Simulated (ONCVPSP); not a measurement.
**Ac ONCV: all-electron and pseudo phase curves**

ONCVPSP 4.0.1 input, shortened (lines: element, Z, core and valence counts, functional; n l f; lmax; l rc ep ncon nbas qcut; lloc lpopt rc5 dvloc0; l nproj debl; icmod fcfact rcfact), LDA (Perdew-Wang 92), scalar-relativistic:

```
  Ac 89.00   13    4  -001012      upf
    1    0    2.00
    2    0    2.00
    2    1    6.00
    3    0    2.00
    3    1    6.00
    3    2   10.00
    4    0    2.00
    4    1    6.00
    4    2   10.00
    4    3   14.00
    5    0    2.00
    5    1    6.00
    5    2   10.00
    6    0    2.00
    6    1    6.00
    6    2    1.00
    7    0    2.00
    3
    0    2.95    0.00    3    7    5.20
    1    2.85    0.00    4    7    4.70
    2    4.00    0.00    3    8    3.80
    3    4.35    0.02    4    8    2.70
    4    4    2.80   -1.00
    0    3    1.30
    1    2    3.60
    2    3    3.80
    3    1    2.30
    3    2.00    1.40
```

In the f channel the program set the typed energies aside and used -0.004 Ha.

The phase is arctan(r·R′/R) of the radial function R(r), unwrapped; energies in Ha, scanned from -3 to 5 Ha. A pole is an energy at which the radial function vanishes at the test radius. The pseudo phase is shifted by a multiple of π to meet the all-electron one at the reference energy, and phase errors are pseudo minus all-electron; the curves can meet again beyond the range given. Levels narrower than the energy grid can be missing from the lists of poles. Where the grid stepped over a known ghost or core level, its pole and its step of π were put in at the level’s energy.

Task: For each channel, where are the poles, and over which energies does the pseudopotential scatter like the atom?

Result:

```csv
channel,radius (bohr),reference energy (Ha),"poles, all-electron","poles, pseudo",unbroken range about the reference energy with phases within 0.05 rad,phase error 1 Ha above the reference energy (rad)
s,2.99,-0.15,"-1.44, 1.55","-1.44, 1.55",below 3.2,+0.000
p,2.90,-0.74,"-0.52, 2.73","-0.52, 2.73",below 0.5,-0.016
d,4.06,-0.09,"-2.95, 0.10, 1.59, 3.94","0.15, 3.90",-0.1 to 0.1,+2.532
f,4.41,-0.00,"0.02, 0.87, 2.32, 4.39","0.02, 1.61, 3.00",0.0 to 0.1,+0.227
```

Phases in the p channel:

```csv
E (Ha),all-electron,pseudo
-2.98,1.384,1.384
-2.54,1.359,1.358
-2.10,1.319,1.318
-1.66,1.241,1.239
-1.22,0.969,0.965
-0.78,-1.215,-1.215
-0.34,-1.669,-1.672
0.10,-1.875,-1.884
0.54,-2.381,-2.436
0.98,-3.979,-4.030
1.42,-4.453,-4.463
1.86,-4.592,-4.595
2.30,-4.663,-4.664
2.74,-4.714,-4.714
3.18,-4.760,-4.760
3.62,-4.814,-4.820
4.06,-4.906,-4.945
4.50,-5.178,-5.979
4.94,-6.903,-7.626
```

Timing: the ONCVPSP run behind this took 5.3 s of wall time on one thread (processor not recorded).
